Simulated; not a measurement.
Consider the cleavage of the Si–Si bond: `FCO[SiH2][SiH3]` + `B1CN1` → `[SiH3]N1BC1` + `FCO[SiH3]`.

Computed with an electronic-structure code on PBE0-D4/def2-TZVP structures; ΔE is electronic, products minus reactants. CCSD(T)/CBS adds triple-zeta CCSD(T) − MP2 to the extrapolated MP2 energy (def2 sets, frozen cores). This one scheme is used for every species. Each species was taken in one conformer, which may not be the lowest.

`FCO[SiH2][SiH3]`:

```xyz
12

F     1.188    0.432    2.039
C     1.206   -0.726    1.291
O     1.489   -0.450   -0.019
Si    0.556    0.531   -0.991
Si   -1.740    0.211   -0.616
H     1.994   -1.368    1.692
H     0.218   -1.190    1.410
H     0.904    1.961   -0.782
H     0.923    0.149   -2.377
H    -2.130    0.629    0.758
H    -2.117   -1.216   -0.804
H    -2.490    1.038   -1.600
```

`B1CN1`:

```xyz
7

B    -0.857    0.300   -0.297
C     0.698    0.152   -0.262
N    -0.280   -0.475    0.633
H    -1.888    0.705   -0.713
H     1.223   -0.508   -0.952
H     1.333    0.923    0.172
H    -0.229   -1.096    1.419
```

`[SiH3]N1BC1`:

```xyz
10

Si    0.557    1.365    0.492
N    -0.170   -0.163    0.196
B    -0.880   -1.303    0.405
C    -0.222   -1.104   -0.970
H     0.041    2.366   -0.479
H     0.231    1.784    1.877
H     2.030    1.264    0.323
H    -1.520   -1.875    1.219
H    -0.787   -0.752   -1.832
H     0.721   -1.582   -1.231
```

`FCO[SiH3]`:

Cartesian coordinates in Å:
```
F -0.217 1.034 1.669
C 0.823 0.446 0.982
O 0.561 0.427 -0.362
Si -0.695 -0.411 -1.050
H 1.717 1.050 1.156
H 0.937 -0.565 1.391
H -0.826 -1.731 -0.374
H -0.328 -0.582 -2.474
H -1.973 0.331 -0.937
```

| species | CCSD(T)/def2-TZVPP energy (Eh) |
| --- | --- |
| `FCO[SiH2][SiH3]` | -795.24181 |
| `B1CN1` | -119.85731 |
| `[SiH3]N1BC1` | -410.13889 |
| `FCO[SiH3]` | -504.98960 |

(1) Work out ΔE.

Largest T1 diagnostic among the species: 0.013.

## Answers

(1) ΔE = (-410.13889) + (-504.98960) − (-795.24181) − (-119.85731) = -0.02937 Eh = -77.1 kJ/mol. CCSD(T)/CBS gives -76.6 kJ/mol.

From PBE to PBE0 (25 % exact exchange), in def2-TZVPP and without D4, ΔE moves by −7.1 kJ/mol. In def2-TZVPP, CCSD(T) changes the Hartree–Fock value by +23.2 kJ/mol (the triples alone add +2.5 kJ/mol) and MP2 changes it by +13.2 kJ/mol.

Wall-clock times of runs on species here (7 to 12 atoms): PBE0-D4/def2-TZVPP single point (4 runs), 1.1 to 3.4 s each on 2 to 4 threads; PBE0-D4/def2-TZVP relaxation (4 runs), 7 to 45 s each on 2 to 4 threads; CCSD(T)/def2-TZVPP single point (4 runs), 8 s to 3.6 min each on 2 to 4 threads; PBE0-D4/def2-TZVP vibrational analysis (3 runs), 29 s to 2 min each on 2 threads. They ran on various Arm Neoverse and Intel Xeon processors. The hosts were shared with other jobs. The program was a development build.
